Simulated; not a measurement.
Task: Neutral francium, [Rn] 7s1. Method: non-relativistic Kohn-Sham, exchange-only B88, spin-polarised, spherical densities, point nucleus; computed with a radial shooting solver on a logarithmic mesh with Libxc functionals. Every spin shell is full or empty, so the densities are truly spherical. Functionals are evaluated on that one density, not self-consistently. Rank these exchange functionals by their error against the exact value of the orbitals, and give that value: LDA, PBEsol, RPBE, OPTX, AM05, G96, EV93, APBE, r2SCAN, MVS.

Result: Exact: -394.291 hartree. From best to worst, with 100 (|E| - |E exact|)/|E exact| (equal figures are ties): MVS +0.03, APBE +0.19, r2SCAN -0.23, RPBE -0.27, G96 +0.43, EV93 -0.58, PBEsol -1.78, OPTX +1.94, AM05 -3.52, LDA -3.70.

The run behind this took 0.58 s (wall time) on one thread (processor not recorded).
